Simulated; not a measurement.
A geometry relaxed with PBE0-D4/def2-TZVP, charge 0, multiplicity 1:

```xyz
7

O     -0.7312     1.2017     0.0043
B      0.1591     0.1647    -0.0019
O      1.4778     0.4976    -0.0147
O     -0.1770    -1.1699     0.0038
H     -1.6537     0.9491     0.0138
H      2.0393    -0.2798    -0.0181
H     -1.1144    -1.3634     0.0127
```

Task: Write the SMILES and the bond lengths and angles.

Result: `OB(O)O`
Bonds (Å): O1–B2 1.367, O1–H5 0.957, B2–O3 1.360, B2–O4 1.376, O3–H6 0.959, O4–H7 0.957. Bond angles (°): B2–O1–H5 115.3, O1–B2–O3 116.5, O1–B2–O4 125.2, O3–B2–O4 118.3, B2–O3–H6 111.7, B2–O4–H7 115.8.
